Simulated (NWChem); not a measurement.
|  | SMILES | formula | geometry optimised at |
|---|---|---|---|
| A | I[TeH] | HTeI | PBE0/def2-SVP |
| B | F[TeH] | HTeF | PBE0/def2-SVP |
| C | [PH2][GeH3] | GePH5 | PBE0/def2-SVP |
| D | Br[TeH] | HTeBr | PBE0/def2-SVP |

**Question.** Rank by vertical ionisation energy (ΔSCF), lowest first, as NWChem gives it at B3LYP/def2-SVP; def2 core potentials past Kr.

**Answer.** A (8.48 eV), D (8.73 eV), B (9.13 eV), C (9.72 eV)
